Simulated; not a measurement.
Values are calculated unless marked as measured or tabulated.
Species: the einsteinium ion Es90+. Configuration: [He] 2s2 2p5. Code: a radial shooting solver on a logarithmic mesh with Libxc functionals. Model: scalar-relativistic Kohn-Sham, LB94 model potential, spin-polarised, spherical densities, finite nucleus; open shells are filled with parallel spins first (spin-orbit coupling, left out, can overturn this in heavy ions); Fermi nuclear charge, rms radius 5.85 fm (estimated from 0.836 A^(1/3) + 0.57 fm).

Normalised radial functions P(r) = r R(r), r in bohr:

```
   r/bohr * 2s down (the largest magnitude, 4.6, reaches the edge; | marks zero)
0.0008095                             |       *
0.0008839                             |       *
 0.000973                             |        *
 0.001071                             |        *
  0.00117                             |        *
 0.001287                             |         *
 0.001406                             |         *
 0.001547                             |          *
  0.00169                             |          *
  0.00186                             |           *
 0.002048                             |           *
 0.002236                             |            *
 0.002461                             |            *
 0.002688                             |             *
 0.002958                             |             *
  0.00323                             |              *
 0.003556                             |              *
 0.003914                             |              *
 0.004274                             |              *
 0.004705                             |              *
 0.005138                             |              *
 0.005656                             |              *
 0.006176                             |             *
 0.006798                             |             *
 0.007483                             |            *
 0.008171                             |           *
 0.008995                             |          *
 0.009822                             |        *
  0.01081                             |      *
  0.01181                             |     *
    0.013                             |  *
  0.01431                             |*
  0.01562                           * |
   0.0172                        *    |
  0.01878                     *       |
  0.02067                  *          |
  0.02257               *             |
  0.02484            *                |
  0.02735         *                   |
  0.02986       *                     |
  0.03287     *                       |
   0.0359   *                         |
  0.03951  *                          |
  0.04315  *                          |
   0.0475  *                          |
  0.05228    *                        |
  0.05709     *                       |
  0.06284        *                    |
  0.06862          *                  |
  0.07554             *               |
  0.08249                *            |
   0.0908                   *         |
  0.09995                     *       |
   0.1091                       *     |
   0.1201                         *   |
   0.1312                          *  |
   0.1444                           * |
   0.1577                            *|
   0.1736                             *
```

2s down: eigenvalue -36631 eV, 1 radial node at r = 0.0146 bohr, <r> = 0.0504 bohr, 90 % of the charge inside 0.0788 bohr.

Run time: the run behind this took 0.11 s of wall time on one thread (processor not recorded).
